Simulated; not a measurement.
Reactions of CH6BFOSi (`FBOC[SiH3]`).

Computed with an electronic-structure code on PBE0-D4/def2-TZVP structures; ΔE is electronic, products minus reactants. CBS: MP2 limit from def2 TZ/QZ plus the TZ coupled-cluster correction, frozen cores. This one scheme is used for every species. For Se outer-core shells are correlated without core-valence functions, which leaves a few kJ/mol of doubt a bond. Scalar relativity is left out up to krypton. Each species was taken in one conformer, which may not be the lowest.

Order these by ΔE at CCSD(T)/CBS, lowest first. (Best estimate.)
A. `FBOC[SiH3]` + `O[SiH2]S` → `O[SiH2]SC[SiH3]` + `OBF`
B. `FBOC[SiH3]` + `BC[SiH2]S` → `BC[SiH2]S[SiH3]` + `COBF`
C. `FBOC[SiH3]` + CH₃NH₂ → `CN[SiH3]` + `COBF`
D. `FBOC[SiH3]` + `B[Se][SiH2]C` → `B[Se][SiH2][SiH3]` + `CCOBF`
E. `FBOC[SiH3]` + `C[CH]([AlH2])CN` → `C[CH]([AlH2])BF` + `NCOC[SiH3]`
F. `FBOC[SiH3]` + `FC(F)([SiH3])Cl` → `[SiH3]BOC[SiH3]` + `FC(F)(F)Cl`
G. `FBOC[SiH3]` + `C[SiH2][AlH][OH]` → `C[SiH2][AlH][O][SiH3]` + `COBF`

G (-29.9 kcal/mol), B (-19.3 kcal/mol), C (-14.7 kcal/mol), A (-11.7 kcal/mol), D (+2.7 kcal/mol), E (+29.2 kcal/mol), F (+46.6 kcal/mol).

Largest T1 diagnostic: 0.015, for `[SiH3]BOC[SiH3]`.

Wall times of runs on species here (5 to 15 atoms): PBE0-D4/def2-TZVP relaxation (20 runs), 4.4 s to 2.2 min each; PBE0-D4/def2-TZVP vibrational analysis (10 runs), 25 s to 3.4 min each. They ran on 2 to 4 threads of various AMD EPYC, Arm Neoverse and Intel Xeon processors (where recorded). Some hosts were shared with other jobs. The program was a development build.
